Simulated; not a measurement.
Bond length: PBE against B3LYP (VWN5) for 17 species with C–Si bonds (Å; each level at its own relaxed geometries; where no basis is named, def2-TZVP; DFT functionals carry a dispersion term only where D3 is named).

```tsv
species	quantity	PBE
disilylmethane (SMILES [SiH3]C[SiH3]), singlet	mean C–Si bond	1.885
CH6F2Si2 (SMILES FC[SiH2][SiH2]F), singlet	mean C–Si bond	1.914
C2H10OSi2 (SMILES C[C@@H]([SiH3])[SiH2]O), singlet	mean C–Si bond	1.884
C5H10Si, C[SiH]1CC=CC1 (Cs), singlet	mean C–Si bond	1.899
C2H6OSi2 (SMILES C1=C[SiH2][SiH2]O1), singlet	mean C–Si bond	1.865
C2H7NSi (SMILES [H]/N=C\[SiH2]C), singlet	mean C–Si bond	1.893
[C3H11OSi]+ (SMILES C[Si](C)(C)[OH2+]), singlet	mean C–Si bond	1.851
C2H3FSi, bonds 1 C–C, 3 C–H, 1 C–Si, 1 F–Si (Cs), singlet	mean C–Si bond	1.887
C3H10Si (SMILES CC[SiH2]C), singlet	mean C–Si bond	1.889
C2H5FSi (SMILES C=C(F)[SiH3]), singlet	mean C–Si bond	1.887
C2H9FSi2 (SMILES C[C@@H]([SiH3])[SiH2]F), singlet	mean C–Si bond	1.884
C2H8OSi (SMILES CO[SiH2]C), singlet	mean C–Si bond	1.867
C2H6Cl2Si (SMILES C[Si@H](Cl)CCl), singlet	mean C–Si bond	1.878
CH4F2Si (SMILES C[SiH](F)F), singlet	mean C–Si bond	1.852
CH6Cl2Si2 (SMILES C[Si]([SiH3])(Cl)Cl), singlet	mean C–Si bond	1.868
CH8OSi2 (SMILES OC[SiH2][SiH3]), singlet	mean C–Si bond	1.907
C2H5NSi (SMILES N[SiH]1C=C1), singlet	mean C–Si bond	1.809
```

Task: Predict the sign and size of the difference between PBE and B3LYP (VWN5) for these rows.

Result: Over these rows PBE lies above B3LYP (VWN5) in 17 and below it in 0. Mean signed difference +0.005 Å (median +0.005), mean absolute 0.005 Å. Range: +0.002 (C2H6OSi2 (SMILES C1=C[SiH2][SiH2]O1), singlet) to +0.011 (C2H5NSi (SMILES N[SiH]1C=C1), singlet); nearest: C2H6OSi2 (SMILES C1=C[SiH2][SiH2]O1), singlet.

```tsv
species	quantity	PBE	B3LYP (VWN5)	PBE − B3LYP (VWN5)
disilylmethane (SMILES [SiH3]C[SiH3]), singlet	mean C–Si bond	1.885	1.881	+0.004
CH6F2Si2 (SMILES FC[SiH2][SiH2]F), singlet	mean C–Si bond	1.914	1.907	+0.007
C2H10OSi2 (SMILES C[C@@H]([SiH3])[SiH2]O), singlet	mean C–Si bond	1.884	1.880	+0.004
C5H10Si, C[SiH]1CC=CC1 (Cs), singlet	mean C–Si bond	1.899	1.895	+0.004
C2H6OSi2 (SMILES C1=C[SiH2][SiH2]O1), singlet	mean C–Si bond	1.865	1.864	+0.002
C2H7NSi (SMILES [H]/N=C\[SiH2]C), singlet	mean C–Si bond	1.893	1.888	+0.005
[C3H11OSi]+ (SMILES C[Si](C)(C)[OH2+]), singlet	mean C–Si bond	1.851	1.847	+0.004
C2H3FSi, bonds 1 C–C, 3 C–H, 1 C–Si, 1 F–Si (Cs), singlet	mean C–Si bond	1.887	1.880	+0.006
C3H10Si (SMILES CC[SiH2]C), singlet	mean C–Si bond	1.889	1.884	+0.005
C2H5FSi (SMILES C=C(F)[SiH3]), singlet	mean C–Si bond	1.887	1.882	+0.005
C2H9FSi2 (SMILES C[C@@H]([SiH3])[SiH2]F), singlet	mean C–Si bond	1.884	1.880	+0.005
C2H8OSi (SMILES CO[SiH2]C), singlet	mean C–Si bond	1.867	1.863	+0.004
C2H6Cl2Si (SMILES C[Si@H](Cl)CCl), singlet	mean C–Si bond	1.878	1.873	+0.005
CH4F2Si (SMILES C[SiH](F)F), singlet	mean C–Si bond	1.852	1.847	+0.005
CH6Cl2Si2 (SMILES C[Si]([SiH3])(Cl)Cl), singlet	mean C–Si bond	1.868	1.864	+0.004
CH8OSi2 (SMILES OC[SiH2][SiH3]), singlet	mean C–Si bond	1.907	1.902	+0.006
C2H5NSi (SMILES N[SiH]1C=C1), singlet	mean C–Si bond	1.809	1.798	+0.011
```

B3LYP (VWN5) is itself an approximate functional, so these are differences between two approximations. How the rows were picked: each rests on the lowest structure that B3LYP (VWN5) found for a species, here main-group singlets alone whose bonds of this kind lie within 0.06 Å of each other, and only if it has the bonds drawn (isomer and cluster sets apart). 34 such values of this class stand on points that pass the checks (modes over 15 cm⁻¹, clear bonding, no singlet with degenerate open orbitals and, where defined, T1 under 0.022 for singlets or 0.03 for open shells and <S²> within 0.1 of the pure value); species with a large T1 in CCSD(T) are not taken. For 33 of them PBE reaches like points (same bonds, angles within 12°, torsions within 30°, angle sums at three-coordinate atoms within 8°) that pass too; the other 1 are left out, so the spread may be understated. These 17, one a species, are a random draw from those not tabulated elsewhere. Differences are taken before rounding.
